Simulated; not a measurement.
Reactions of CH8BNSSi, SMILES `N[SiH2]CBS`.

Gas-phase electronic energies from the program, PBE0-D4/def2-TZVP geometries. CCSD(T)/CBS adds triple-zeta CCSD(T) − MP2 to the extrapolated MP2 energy (def2 sets, frozen cores). This one scheme is used for every species. Functionals use def2-TZVPP. def2 core potentials past Kr. For Sn outer-core shells are correlated without core-valence functions, which leaves a few kJ/mol of doubt a bond. Each species was taken in one conformer, which may not be the lowest.

| reaction | CCSD(T)/CBS(def2) (kJ/mol) |
| --- | --- |
| `N[SiH2]CBS` + H₂O → `N[SiH2]CO` + `BS` | 137 |
| `N[SiH2]CBS` + `N[SiH](F)S` → `N[SiH2]S[SiH](N)F` + `CBS` | ? |
| `N[SiH2]CBS` + CH₃SH → `CSBS` + `C[SiH2]N` | -57 |
| `N[SiH2]CBS` + `N[SiH3]` → `[SiH3]NBS` + `C[SiH2]N` | -89 |
| `N[SiH2]CBS` + `F[CH2][SnH3]` → `[SiH3]CBS` + `N[CH](F)[SnH3]` | 87 |
| `N[SiH2]CBS` + H–F → `FBS` + `C[SiH2]N` | -99 |
| `N[SiH2]CBS` + `BCCl` → `N[SiH2]CCl` + `BCBS` | ? |
| `N[SiH2]CBS` + `BOCN` → `BOCBS` + `NC[SiH2]N` | 73 |

Q: Fill in the missing values. (Best estimate.)

A: the program gave: `N[SiH2]CBS` + `N[SiH](F)S` → `N[SiH2]S[SiH](N)F` + `CBS`: -57.8 kJ/mol; `N[SiH2]CBS` + `BCCl` → `N[SiH2]CCl` + `BCBS`: +4.5 kJ/mol.

Largest T1 diagnostic: 0.015, for `BOCBS`.

Wall-clock times of runs on species here: PBE0-D4/def2-TZVP vibrational analysis (18 runs), 0.8 s to 5.5 min each. They ran on 2 to 4 threads of various AMD EPYC, Arm Neoverse and Intel Xeon processors (where recorded). Some shared hosts; development build.
